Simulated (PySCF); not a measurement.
A PySCF script (with the pyscf-properties extension) for the NMR shieldings of SMILES C/C=C/CC#CB(F)F, C$_{6}$H$_{7}$BF$_{2}$, on a GFN2-xTB geometry:

```python
import basis_set_exchange as bse
import numpy as np
from pyscf import gto, dft
from pyscf.prop import nmr

atoms = """
C    -3.040663    0.437392    0.563198
C    -1.807294    0.331058   -0.268084
C    -0.776719   -0.445965    0.014849
C     0.457685   -0.550608   -0.837323
C     1.643235   -0.302555   -0.051065
C     2.609728   -0.098654    0.643642
B     3.819627    0.161608    1.503469
F     5.049078    0.199400    1.023037
F     3.737337    0.370987    2.804750
H    -2.966895   -0.178943    1.455595
H    -3.911363    0.121791   -0.011808
H    -3.201958    1.472577    0.862216
H    -1.795384    0.942279   -1.162388
H    -0.774972   -1.057016    0.907262
H     0.417036    0.164521   -1.663398
H     0.533923   -1.558928   -1.260393
"""
names = dict.fromkeys(["C", "B", "F", "H"], "pcSseg-1")
basis = {el: gto.basis.parse(bse.get_basis(n, elements=[el], fmt="nwchem")) for el, n in names.items()}
mol = gto.M(atom=atoms, basis=basis, charge=0, verbose=0)
mf = dft.RKS(mol, xc="PBE0")
mf.grids.level = 2
mf.grids.alignment = dft.numint.BLKSIZE   # the property module wants whole blocks of grid points
mf.conv_tol = 1e-9
mf.kernel()

calc = nmr.RKS(mf)   # GIAO
C = mf.mo_coeff
Co = C[:, mf.mo_occ > 0]
resp = mf.gen_response(singlet=True, hermi=2)
def vind(x):   # induced exchange potential for any number of trial vectors
    d = np.einsum("pi,xij,qj->xpq", C, 2 * x.reshape(-1, C.shape[1], Co.shape[1]), Co, optimize=True)
    return np.einsum("xpq,pi,qj->xij", resp(d - d.transpose(0, 2, 1)), C, Co, optimize=True).ravel()
mo1, _ = nmr.rhf.solve_mo1(calc, with_cphf=vind)
sigma = calc.kernel(mo1)
for i, s in enumerate(sigma):   # ppm
    w = np.linalg.eigvalsh((s + s.T) / 2)
    print("%2d %-2s iso %8.1f  s11 %8.1f  s22 %8.1f  s33 %8.1f" % (i, mol.atom_pure_symbol(i), w.mean(), *w))
```

**Question.** What does it print?

**Answer.** 
```
 0 C  iso    164.9  s11    152.2  s22    156.4  s33    186.1
 1 C  iso     49.3  s11    -61.9  s22     60.1  s33    149.5
 2 C  iso     54.9  s11    -54.3  s22     81.2  s33    137.9
 3 C  iso    159.6  s11    146.9  s22    157.7  s33    174.1
 4 C  iso     72.0  s11    -31.9  s22    -14.2  s33    262.1
 5 C  iso    105.7  s11     24.4  s22     32.0  s33    260.8
 6 B  iso     84.5  s11     73.9  s22     86.8  s33     92.7
 7 F  iso    245.6  s11     67.0  s22    302.7  s33    367.3
 8 F  iso    243.4  s11     63.6  s22    299.4  s33    367.1
 9 H  iso     29.9  s11     26.3  s22     29.5  s33     34.0
10 H  iso     29.8  s11     26.0  s22     27.5  s33     36.0
11 H  iso     29.8  s11     26.0  s22     27.6  s33     35.7
12 H  iso     25.9  s11     24.0  s22     24.2  s33     29.6
13 H  iso     26.0  s11     23.5  s22     24.9  s33     29.7
14 H  iso     28.7  s11     24.5  s22     28.8  s33     32.9
15 H  iso     28.5  s11     23.6  s22     27.8  s33     33.9
```

These numbers come from an equivalent density-fitted implementation of the same equations, which agrees with the script to about 0.01 ppm for H and up to a few tenths of a ppm for heavy atoms, so last digits may differ.

Size and cost of the density-fitted run: 188 basis functions, 38 s wall time on 1 thread of an Arm Neoverse V1, shared host; peak memory 0.82 GiB.
